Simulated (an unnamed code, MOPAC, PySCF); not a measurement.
Lewis adduct: BGeH5 (SMILES [BH2][GeH3]) (first 7 atoms) with H2O (SMILES O); geometry from B3LYP-D3(BJ)/def2-TZVP, rigid monomers moved along the line of their centres of mass till B1···O8 is 2.30 Å.
(charge 0, multiplicity 1):
```
atom    x (Å)    y (Å)    z (Å)
----  -------  -------  -------
B      1.2228   0.2876   0.8022
Ge    -0.6192  -0.0185  -0.1290
H      2.0332  -0.5662   0.5876
H      1.6274   1.4131   0.7644
H     -0.5644   0.0266  -1.6702
H     -1.2459  -1.3967   0.2370
H     -1.7065   1.0102   0.2943
O      1.2449   0.0911   3.0899
H      0.8738  -0.7853   3.2652
H      0.6093   0.7460   3.4107
```

Interaction energies are E(AB) − E(A) − E(B) at the monomers' geometry in the complex; basis-set methods are counterpoise corrected. Rows marked so take none.

Frozen-core correlation. Filled d and f shells under p-block atoms count as core. CBS: X⁻³ extrapolation of the correlation energy, Hartree–Fock from the larger set. Rows in 3-21G, STO-3G carry no dispersion term and start afresh at each structure; the Pople sets are all-electron and without relativity. The state reached by AM1, PM7 isn't checked; PM7 holds dispersion and hydrogen-bond terms.

The values were computed with the unnamed code (Gaussian orbitals); MOPAC for AM1, PM7 (differences of heats of formation); PySCF for 3-21G rows, STO-3G rows, the dispersion terms. Values without a source in brackets are computed.

```tsv
level	interaction energy (kJ/mol)
AM1	-28.7
PM7	-38.1
HF/STO-3G (no counterpoise)	-76.8
HF/3-21G (no counterpoise)	-88.4
PBE-D3(BJ)/def2-TZVPPD	-65.1
PBE0/def2-TZVPPD	-57.4
wB97X-V/def2-TZVPPD	-58.0
SCS-MP2/aug-cc-pVTZ	-50.8
MP2/CBS(aug-cc-pVDZ, aug-cc-pVTZ) + ΔCCSD(T)/aug-cc-pVDZ	(withheld)
```

Question: What belongs in the gaps?

Answer: 
- MP2/CBS(aug-cc-pVDZ, aug-cc-pVTZ) + ΔCCSD(T)/aug-cc-pVDZ, interaction energy (kJ/mol): -55.0

The unnamed code is a program for electronic structure.
